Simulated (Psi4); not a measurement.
Cl$_{6}$Ga$_{2}$, singlet, at a GFN2-xTB geometry (such geometries of metal compounds can be far from the true shape); Psi4 with BLYP/STO-3G.

The Psi4 input:
```
memory 2 GB

molecule {
0 1
Ga    1.62364379    0.00011826    0.00217099
Ga   -1.62364379   -0.00011826   -0.00217099
Cl   -0.00012367    1.64164477    0.00306662
Cl    2.57654889   -0.00326780    1.85325519
Cl    2.58149517    0.00364351   -1.84635832
Cl    0.00012367   -1.64164477   -0.00306662
Cl   -2.58149517   -0.00364351    1.84635832
Cl   -2.57654889    0.00326780   -1.85325519
}

set {
  basis sto-3g
  scf_type pk
  puream true
  d_convergence 1e-8
  dft_radial_points 99
  dft_spherical_points 590
}

energy('blyp')
print_variables()
```

The log (banner, timings and long lists left out):

```
   => Loading Basis Set <=

    Name: STO-3G
    Role: ORBITAL
    Keyword: BASIS

         ---------------------------------------------------------
                                   SCF
               by Justin Turney, Rob Parrish, Andy Simmonett
                          and Daniel G. A. Smith
                              RKS Reference
         ---------------------------------------------------------

  ==> Geometry <==

    Molecular point group: ci
    Full point group: Ci

    Geometry (in Angstrom), charge = 0, multiplicity = 1:

       Center              X                  Y                   Z               Mass
    ------------   -----------------  -----------------  -----------------  -----------------
         GA           1.623643790000     0.000118260000     0.002170990000    68.925573500000
         GA          -1.623643790000    -0.000118260000    -0.002170990000    68.925573500000
         CL          -0.000123670000     1.641644770000     0.003066620000    34.968852682000
         CL           2.576548890000    -0.003267800000     1.853255190000    34.968852682000
         CL           2.581495170000     0.003643510000    -1.846358320000    34.968852682000
         CL           0.000123670000    -1.641644770000    -0.003066620000    34.968852682000
         CL          -2.581495170000    -0.003643510000     1.846358320000    34.968852682000
         CL          -2.576548890000     0.003267800000    -1.853255190000    34.968852682000

  Running in ci symmetry.

  Rotational constants: A =      0.02527  B =      0.01137  C =      0.00951 [cm^-1]
  Rotational constants: A =    757.56619  B =    340.95357  C =    285.13900 [MHz]
  Nuclear repulsion = 1997.590215809061419

  Charge       = 0
  Multiplicity = 1
  Electrons    = 164
  Nalpha       = 82
  Nbeta        = 82

  ==> Algorithm <==

  SCF Algorithm Type is PK.
  DIIS enabled.
  MOM disabled.
  Fractional occupation disabled.
  Guess Type is SAD.
  Energy threshold   = 1.00e-06
  Density threshold  = 1.00e-08
  Integral threshold = 1.00e-12

  ==> Primary Basis <==

  Basis Set: STO-3G
    Blend: STO-3G
    Number of shells: 46
    Number of basis functions: 90
    Number of Cartesian functions: 92
    Spherical Harmonics?: true
    Max angular momentum: 2

  ==> DFT Potential <==

   => LibXC <=

    Version 7.1.2
    S. Lehtola, C. Steigemann, M. J. T. Oliveira, and M. A. L. Marques,  SoftwareX 7, 1–5 (2018) (10.1016/j.softx.2017.11.002)

   => Composite Functional: BLYP <=

[...]
   @RKS iter  19: -6535.48438754393374   -7.52484e-05   3.55385e-05 DIIS
   @RKS iter  20: -6535.48439166907519   -4.12514e-06   4.66327e-06 DIIS
   @RKS iter  21: -6535.48439173512179   -6.60466e-08   1.00400e-06 DIIS
   @RKS iter  22: -6535.48439173815041   -3.02862e-09   3.26060e-07 DIIS
   @RKS iter  23: -6535.48439173848965   -3.39242e-10   1.54511e-08 DIIS
   @RKS iter  24: -6535.48439173848965    0.00000e+00   3.07567e-10 DIIS
  Energy and wave function converged.

  ==> Post-Iterations <==

   Electrons on quadrature grid:
      Ntotal   =  164.0000001654 ; deviation = 1.654e-07

    Orbital Energies [Eh]
    ---------------------

    Doubly Occupied:

[...]
      41Ag    -0.067612

    Virtual:

[...]
    Final Occupation by Irrep:
             Ag    Au
    DOCC [    41,   41 ]
    NA   [    41,   41 ]
    NB   [    41,   41 ]

  @RKS Final Energy: -6535.48439173848965

   => Energetics <=

    Nuclear Repulsion Energy =           1997.5902158090614193
    One-Electron Energy =              -13081.7407479561916261
    Two-Electron Energy =                4868.1127402540005278
    DFT Exchange-Correlation Energy =    -319.4465998453597422
    Empirical Dispersion Energy =           0.0000000000000000
    VV10 Nonlocal Energy =                  0.0000000000000000
    Total Energy =                      -6535.4843917384896486

Computation Completed

Properties will be evaluated at   0.000000,   0.000000,   0.000000 [a0]

Properties computed using the SCF density matrix

 Multipole Moments:

 ------------------------------------------------------------------------------------
     Multipole            Electronic (a.u.)      Nuclear  (a.u.)        Total (a.u.)
 ------------------------------------------------------------------------------------

 L = 1.  Multiply by 2.5417464519 to convert [e a0] to [Debye]
 Dipole X            :          0.0000000           -0.0000000           -0.0000000
 Dipole Y            :          0.0000000            0.0000000            0.0000000
 Dipole Z            :          0.0000000            0.0000000            0.0000000
 Magnitude           :                                                    0.0000000

 ------------------------------------------------------------------------------------

  Variable Map:
  ----------------------------------------------------------------------------
[...]
  Array Variable Map:
  ----------------------------------------------------------------------------
[...]
[...]
```
